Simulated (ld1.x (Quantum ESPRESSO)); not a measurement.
**Before and after: TM potential for Ra**

Ra, norm-conserving Troullier–Martins (Kleinman–Bylander form), made with ld1.x (Quantum ESPRESSO) 7.5 (PBEsol, scalar-relativistic). Core [Xe] 4f14 5d10 6s2, reference 6p6 6d0.5 7s1.5 7p0. Waves: 6p (bound): rc 2.30 bohr; 6d (bound): rc 4.20 bohr; 7s (bound): rc 3.85 bohr. Local part: the s channel. Core correction: Bessel-smoothed model core, default radius (core density twice the valence density).

Change: wave 7s (bound): rc 3.85 bohr becomes 7s (bound): rc 5.42 bohr.

Cutoffs: the cutoffs (Ry, on a coarse ladder) from which the occupation-weighted sum of valence levels, in a spherical-Bessel basis at the reference potential, stays within 10 and 1 mRy of its value at 400 Ry; they do not see the model core or the augmentation charge, which bear on the density cutoff. Errors are all-electron minus pseudo energies relative to the spin-unpolarised reference configuration.

Task: Predict the effect on cutoff, ghosts and configuration errors.

Result: The potential gets neither clearly harder nor softer (30 Ry and 40 Ry → 30 Ry and 40 Ry); of the 7 tests that both files solve, the error grows in 4 and shrinks in 1 by more than 15 % and 0.3 meV (median size 3.5 → 10.4 meV); neither file shows a bound ghost.

```csv
quantity,base,changed
"cutoff, loose",30 Ry,30 Ry
"cutoff, tight",40 Ry,40 Ry
bound ghosts,none,none
"error for 6p6 6d0 7s2 7p0, meV [ΔE -0.99 eV]",-1.0,+1.6
"error for 6p6 6d0 7s1 7p0, meV [ΔE 4.48 eV]",+2.3,+10
"error for 6p6 6d0 7s0 7p0, meV [ΔE 14.55 eV]",-10,-80
"error for 6p6 6d0 7s1 7p1, meV [ΔE 1.38 eV]",-202,-183
"error for 6p6 6d1 7s1 7p0, meV [ΔE 1.00 eV]",-3.5,-1.4
"error for 6p6 6d0 7s1.5 7p0, meV [ΔE 1.19 eV]",+0.3,+6.4
"error for 6p6 6d0 7s0 7p1, meV [ΔE 7.54 eV]",-365,-408
```

Two timed runs behind this took 1.7 s of wall time each, on one thread (processor not recorded).
